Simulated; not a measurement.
All-electron atom: the californium ion Cf50+ in [Kr] 4d10 4f2. Method: scalar-relativistic Kohn-Sham, LB94 model potential, spin-polarised, spherical densities, finite nucleus; open shells are filled with parallel spins first (spin-orbit coupling, left out, can overturn this in heavy ions); Fermi nuclear charge, rms radius 5.84 fm (estimated from 0.836 A^(1/3) + 0.57 fm); computed with a radial shooting solver on a logarithmic mesh with Libxc functionals.

Unscreened Slater integrals over Kohn-Sham orbitals (hartree). They are taken over the spin-up orbitals.

\begin{tabular}{lr}
integral & value \\ \hline
F0(4f,4f) & 3.3317 \\
F2(4f,4f) & 1.7916 \\
F4(4f,4f) & 1.1762 \\
F6(4f,4f) & 0.86298 \\
F0(4f,4d) & 3.1465 \\
F2(4f,4d) & 1.5617 \\
F4(4f,4d) & 1.0120 \\
G1(4f,4d) & 1.5592 \\
G3(4f,4d) & 1.0891 \\
G5(4f,4d) & 0.80428 \\
F0(4f,4p) & 3.1507 \\
F2(4f,4p) & 1.5840 \\
G2(4f,4p) & 1.2304 \\
G4(4f,4p) & 0.91010 \\
F0(4f,4s) & 3.2690 \\
G3(4f,4s) & 1.1569 \\
F0(4d,4d) & 3.0455 \\
F2(4d,4d) & 1.5487 \\
F4(4d,4d) & 1.0542 \\
F0(4d,4p) & 3.0456 \\
F2(4d,4p) & 1.5566 \\
G1(4d,4p) & 1.9391 \\
G3(4d,4p) & 1.2408 \\
F0(4d,4s) & 3.1415 \\
G2(4d,4s) & 1.5618 \\
F0(4p,4p) & 3.0545 \\
F2(4p,4p) & 1.5867 \\
F0(4p,4s) & 3.1485 \\
G1(4p,4s) & 2.0944 \\
F0(4s,4s) & 3.2569 \\
\end{tabular}

Derived for the open shells (J is the average intra-shell exchange parameter used in DFT+U). 4f: F4/F2 = 0.657, F6/F2 = 0.482, J = (286 F2 + 195 F4 + 250 F6)/6435 = 0.1488 hartree.

Run time: the calculation behind this took 0.26 s of wall time on one thread (processor not recorded).
